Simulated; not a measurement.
Au2+, 77 electrons, occupied as [Xe] 4f14 5d9. Calculated with a radial shooting solver on a logarithmic mesh with Libxc functionals: Dirac Kohn-Sham, BLYP, spin-unpolarised, spherical densities, finite nucleus; open shells fill j = l - 1/2 first; Fermi nuclear charge, rms radius 5.4371 fm.

Normalised radial functions P(r) = r R(r) (large component), r in bohr:

```
   r/bohr * 5d3/2 (the largest magnitude, 0.906, reaches the edge; | marks zero)
 0.002309                             *
 0.002667                             *
  0.00308                             *
 0.003529                             *
 0.004076                             *
 0.004707                             *
 0.005436                             *
 0.006278                             *
  0.00725                             *
 0.008373                             *
  0.00967                             *
  0.01108                             *
  0.01279                             *
  0.01478                             *
  0.01707                             *
  0.01971                             |*
  0.02276                             |*
  0.02629                             |*
  0.03036                             | *
  0.03478                             | *
  0.04017                             |  *
  0.04639                             |   *
  0.05357                             |    *
  0.06187                             |     *
  0.07145                             |      *
  0.08252                             |       *
   0.0953                             |        *
   0.1092                             |        *
   0.1261                             |       *
   0.1456                             |     *
   0.1682                             |  *
   0.1942                            *|
   0.2243                        *    |
   0.2591                    *        |
   0.2992                 *           |
   0.3428                *            |
   0.3958                 *           |
   0.4572                     *       |
    0.528                           * |
   0.6097                             |    *
   0.7042                             |            *
   0.8132                             |                  *
   0.9392                             |                       *
    1.076                             |                          *
    1.243                             |                          *
    1.435                             |                        *
    1.657                             |                     *
    1.914                             |                 *
    2.211                             |             *
    2.553                             |         *
    2.948                             |      *
    3.378                             |   *
    3.901                             | *
    4.505                             |*
    5.203                             |*
```

5d3/2: eigenvalue -28.194 eV, 2 radial nodes at r = 0.190, 0.552 bohr, <r> = 1.47 bohr, 90 % of the charge inside 2.26 bohr.

Timing: the run behind this took 0.21 s of wall time on one thread (processor not recorded).
